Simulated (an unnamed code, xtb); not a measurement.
Pulling on the Sn1–H3 bond in GeH6Sn (SMILES [GeH3][SnH3]) (multiplicity 1 held, fragments rigid). Energies count from the point at 1.712 Å.
Geometry at that point (charge 0, multiplicity 1):
```xyz
8

Sn    -1.03220     0.10221    -0.01717
Ge     1.56838    -0.15530     0.02609
H     -1.72156    -0.94615    -1.18259
H     -1.47140     1.70969    -0.41159
H     -1.70034    -0.27900     1.51277
H      1.96142    -1.60074     0.38077
H      2.18639     0.78769     1.07413
H      2.16730     0.18772    -1.34984
```

Restricted levels (R-, RO-) in cc, def2 and unpolarised 6-31G sets keep to the state of the molecule at rest. U- levels take the lowest unrestricted solution at each point, which mixes spins at long bonds. Active spaces are followed from a long bond inwards. Curves can end on different states.

Correlated levels freeze the cores. Filled d and f shells under p-block atoms count as core.

Run with the unnamed code with Gaussian orbitals; xtb for the GFN methods. Values without a source in brackets are computed. In def2 rows elements past Kr take small-core potentials, without spin–orbit coupling. The GFN methods have no spin term and hold the electronic entropy of 300 K.

```csv
level,energy at R = 5.480 Å (kcal/mol)
GFN2-xTB,79.82
R-HF/def2-SVP,155.64
R-MP2/def2-SVP,98.82
U-MP2/def2-SVP,70.33
R-SCS-MP2/def2-SVP,___
R-CCSD/def2-SVP,81.93
U-CCSD/def2-SVP,73.12
"CASSCF(2,2)/def2-SVP",___
"FIC-MRCISD+Q on CASSCF(2,2)/def2-SVP",73.64
```

At this distance R-CCSD ends too high (81.93 kcal/mol, against 73.12 for U-CCSD and 73.64 for FIC-MRCISD+Q), as do R-HF and R-MP2: this is a failure of these methods on a closed-shell reference at a broken bond, not the bond's true energy.

Task: Complete the blanks.

Result: 
- R-SCS-MP2/def2-SVP, energy at R = 5.480 Å (kcal/mol): 88.72
- CASSCF(2,2)/def2-SVP, energy at R = 5.480 Å (kcal/mol): 68.47

Doubts at one or more of the structures used: a restricted determinant that unrestricted orbitals would lower (R-HF/def2-SVP, R-MP2/def2-SVP, R-SCS-MP2/def2-SVP, R-CCSD/def2-SVP); a spin-contaminated determinant (U-MP2/def2-SVP, U-CCSD/def2-SVP); other coupled-cluster roots lie near (R-CCSD/def2-SVP); T1 above 0.05 (R-CCSD/def2-SVP).
